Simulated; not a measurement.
Zn3+, 27 electrons, occupied as [Ne] 3s2 3p5.5 3d9.5 (fractional occupations, a model configuration). Calculated with a radial shooting solver on a logarithmic mesh with Libxc functionals: scalar-relativistic Kohn-Sham, revPBE, spin-polarised, spherical densities, finite nucleus; open shells are filled with parallel spins first; Fermi nuclear charge, rms radius 3.9283 fm.

Normalised radial functions P(r) = r R(r), r in bohr:

r,2p down,3p down
0.004207,0.0148,0.0057
0.005477,0.0241,0.0092
0.007132,0.0393,0.0150
0.009213,0.0626,0.0239
0.012,0.1006,0.0384
0.01562,0.1599,0.0610
0.02034,0.2505,0.0955
0.02649,0.3851,0.1465
0.03421,0.5705,0.2161
0.04455,0.8286,0.3116
0.05801,1.1543,0.4286
0.07554,1.5248,0.5528
0.09836,1.8829,0.6521
0.1281,2.1347,0.6729
0.1654,2.1749,0.5564
0.2154,1.9402,0.2493
0.2805,1.4607,-0.2302
0.3653,0.8896,-0.7663
0.4756,0.4163,-1.1699
0.6193,0.1399,-1.2791
0.8,0.0327,-1.0893
1.042,0.0044,-0.7256
1.356,0.0003,-0.3720
1.766,0.0000,-0.1403
2.3,0.0000,-0.0363
2.995,0.0000,-0.0058
3.869,0.0000,-0.0005
5.037,0.0000,0.0000
6.559,0.0000,0.0000

2p down: eigenvalue -1047.2 eV, 0 radial nodes, <r> = 0.198 bohr, 90 % of the charge inside 0.324 bohr. 3p down: eigenvalue -124.82 eV, 1 radial node at r = 0.249 bohr, <r> = 0.707 bohr, 90 % of the charge inside 1.09 bohr.

Run time: the run behind this took 0.15 s on one thread (processor not recorded).
